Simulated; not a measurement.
A set of 12 reactions (group exchange), with CCSD(T)/CBS values in kJ/mol:

```csv
reaction,ΔE
`C/C=N\[SiH3]` + `C=C(F)Cl` → `F/C(Cl)=C\[SiH3]` + `CC=N`,22.5
`COC#N` + `[CH3][GeH2][CH3]` → `[CH3][GeH]([CH3])[C]#N` + CH₃OH,-114.7
`[SH][GeH]([Cl])[Cl]` + `CC(C)CCl` → `Cl[CH2][GeH]([Cl])[Cl]` + `CC(C)S`,79.8
`CO[SiH](N)Cl` + `C#CC(=C)O` → `C#C[SiH](Cl)OC` + `C=C(N)O`,45.3
`CCCCCCCCCC#N` + CH₄ → `CCCCC#N` + `CCCCCC`,-6.7
`[CH3][Al]([SH])[SH]` + `NCO[SiH3]` → `[SiH3][O][Al]([SH])[SH]` + `CCN`,-172.6
`NB(N)F` + `CCSC` → `CSCB(N)F` + CH₃NH₂,122.7
`NCB(O)[SeH]` + `OC(S)S` → `OC(S)(S)[SeH]` + `NCBO`,97.8
`C[S][AlH][O][InH2]` + `B1CN1` → `[InH2][B]1CN1` + `C[S][AlH][OH]`,49.4
`[AlH2][O][SiH2]Br` + `FCCCCl` → `FC[SiH2]Br` + `[AlH2][O]CCCl`,208.0
`[CH3][Zn][Se]C(F)(F)F` + `CC(C)Cc1ccccc1` → `[CH3][Zn][Se]C(C)C` + `FC(F)(F)Cc1ccccc1`,-34.0
`CNBCl` + `C[O][GeH3]` → `ClBC[O][GeH3]` + CH₃NH₂,147.9
```

Gas-phase electronic energies from the program, PBE0-D4/def2-TZVP geometries. CCSD(T)/CBS is the MP2 limit (def2-TZVPP, def2-QZVPP) plus CCSD(T) − MP2 in def2-TZVPP, frozen cores. This one scheme is used for every species. Double bonds are as drawn, so ΔE can hold a change between cis and trans. Functionals use def2-TZVPP. B3LYP here is the variant with VWN-RPA as its local correlation; programs differ in this. def2 core potentials past Kr. For Br, Ge, In, Se outer-core shells are correlated without core-valence functions, which leaves a few kJ/mol of doubt a bond. Scalar relativity is left out up to krypton. Each species was taken in one conformer, which may not be the lowest.

Task: Give the mean, mean absolute and largest difference (level minus CCSD(T)/CBS, kJ/mol) for: PBE-D4, r2SCAN-D4, PBE0-D4, B3LYP-D4, ωB97M-V, B2PLYP, r2SCAN, B3LYP, HF/def2-TZVPP, MP2/def2-TZVPP, SCS-MP2/def2-TZVPP, CCSD(T)/def2-TZVPP, HF/def2-QZVPP, CCSD/CBS(def2). (Best estimate.)

Result: Computed: 
| level | mean | mean absolute | largest |
| --- | --- | --- | --- |
| PBE-D4 | 0.9 | 8.7 | 26.0 |
| r2SCAN-D4 | 3.1 | 5.2 | 21.1 |
| PBE0-D4 | 0.9 | 6.7 | 19.5 |
| B3LYP-D4 | 2.4 | 4.2 | 17.6 |
| ωB97M-V | 0.8 | 3.7 | 8.8 |
| B2PLYP | 1.6 | 3.7 | 11.1 |
| r2SCAN | 2.8 | 5.8 | 21.6 |
| B3LYP | 2.0 | 6.5 | 19.7 |
| HF/def2-TZVPP | 2.6 | 10.3 | 23.0 |
| MP2/def2-TZVPP | 0.1 | 2.9 | 6.6 |
| SCS-MP2/def2-TZVPP | -0.1 | 1.9 | -4.5 |
| CCSD(T)/def2-TZVPP | -0.4 | 1.9 | -5.6 |
| HF/def2-QZVPP | 3.0 | 10.7 | 22.6 |
| CCSD/CBS(def2) | 0.0 | 1.7 | 4.0 |

The largest T1 diagnostic in the set is 0.015, for `C[S][AlH][O][InH2]` (customary mark 0.02).

CCSD(T)/CBS is a level of theory with its own doubt, and the functionals carry their triple-zeta basis error, so these figures describe this set and don't rank the functionals.

Wall times of runs on species here (5 to 30 atoms): PBE-D4/def2-TZVPP single point (47 runs), 0.3 to 17 s each on 2 to 4 threads, plus one NVIDIA H100 GPU for 8 of the runs; B3LYP-D4/def2-TZVPP single point (47 runs), 0.4 to 32 s each on 2 to 4 threads, plus one NVIDIA H100 GPU for 8 of the runs; MP2/def2-QZVPP single point (38 runs), 3.4 to 85 s each on 2 to 4 threads, plus one NVIDIA H100 GPU for 7 of the runs; PBE0-D4/def2-TZVP vibrational analysis (35 runs), 1.7 s to 8.5 min each on 2 to 4 threads, plus one NVIDIA H100 GPU for 3 of the runs. They ran on various AMD EPYC, Arm Neoverse and Intel Xeon processors (where recorded). Some hosts and some GPUs were shared, and the program was a development build.
